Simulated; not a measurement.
Reactions of `C[N](C)[InH2]`.

Calculated with an electronic-structure code (gas phase, PBE0-D4/def2-TZVP geometries, no zero-point term in ΔE). CCSD(T)/CBS adds triple-zeta CCSD(T) − MP2 to the extrapolated MP2 energy (def2 sets, frozen cores). This one scheme is used for every species, atoms too. No spin–orbit coupling; open shells (•) take unrestricted orbitals. Spin–orbit coupling would lower the free atoms: a little for F. Elements past krypton have def2 core potentials. Bonds to As, Ge, In, Ti are less sure, by a few kJ/mol each and by 10 to 20 or more in all where they break to atoms, as the def2 sets lack core-valence functions. Scalar relativity is left out up to krypton. Each species was taken in one conformer, which may not be the lowest. Close contacts that the SMILES don't draw, and that count in the energies: In···N 2.39 Å in `N[SiH2][NH][InH2]`.

```json
{"reaction": "`C[N](C)[InH2]` + `FCOB[SiH2]S` → `C[N](C)[InH][SH]` + `FCOB[SiH3]`", "CCSD(T)/CBS(def2) (eV)": "?"}
{"reaction": "`C[N](C)[InH2]` + F• → `C[N](C)[InH]`• + H–F", "CCSD(T)/CBS(def2) (eV)": "-2.82"}
{"reaction": "`C[N](C)[InH2]` + H–F → `[F][InH2]` + `CNC`", "CCSD(T)/CBS(def2) (eV)": "-0.50"}
{"reaction": "`C[N](C)[InH2]` + `[AsH3]` → `[AsH2][InH2]` + `CNC`", "CCSD(T)/CBS(def2) (eV)": "-0.51"}
{"reaction": "`C[N](C)[InH2]` + `[F][GeH2][SiH2]S` → `[F][GeH2][InH2]` + `CN(C)[SiH2]S`", "CCSD(T)/CBS(def2) (eV)": "-0.74"}
{"reaction": "`C[N](C)[InH2]` + `C[SiH2]O` → `CO[SiH2]C` + `C[NH][InH2]`", "CCSD(T)/CBS(def2) (eV)": "0.32"}
{"reaction": "`C[N](C)[InH2]` + `[OH][Ti]([OH])([F])[F]` → `C[O][Ti]([OH])([F])[F]` + `C[NH][InH2]`", "CCSD(T)/CBS(def2) (eV)": "0.13"}
{"reaction": "`C[N](C)[InH2]` + `N[SiH2]N` → `N[SiH2][NH][InH2]` + `CNC`", "CCSD(T)/CBS(def2) (eV)": "?"}
{"reaction": "`C[N](C)[InH2]` + H₂ → `[InH3]` + `CNC`", "CCSD(T)/CBS(def2) (eV)": "?"}
{"reaction": "`C[N](C)[InH2]` + `O=C[SiH](O)O` → `CO[SiH](O)C=O` + `C[NH][InH2]`", "CCSD(T)/CBS(def2) (eV)": "0.32"}
```

Task: Fill in the missing values. (Estimate.)

Result: The calculation gave: `C[N](C)[InH2]` + `FCOB[SiH2]S` → `C[N](C)[InH][SH]` + `FCOB[SiH3]`: -0.38 eV; `C[N](C)[InH2]` + `N[SiH2]N` → `N[SiH2][NH][InH2]` + `CNC`: -0.38 eV; `C[N](C)[InH2]` + H₂ → `[InH3]` + `CNC`: +0.15 eV.

Largest T1 diagnostic: 0.023, for `[OH][Ti]([OH])([F])[F]`.

Wall-clock times of runs on species here (2 to 14 atoms): PBE0-D4/def2-TZVP relaxation (24 runs), 0.15 to 90 s each on 2 to 4 threads, plus one NVIDIA H100 GPU for 5 of the runs; PBE0-D4/def2-TZVP vibrational analysis (17 runs), 0.15 s to 4.5 min each on 2 to 4 threads, plus one NVIDIA H100 GPU for one of the runs. They ran on various AMD EPYC and Arm Neoverse processors (where recorded). Some hosts and some GPUs were shared, and the program was a development build.
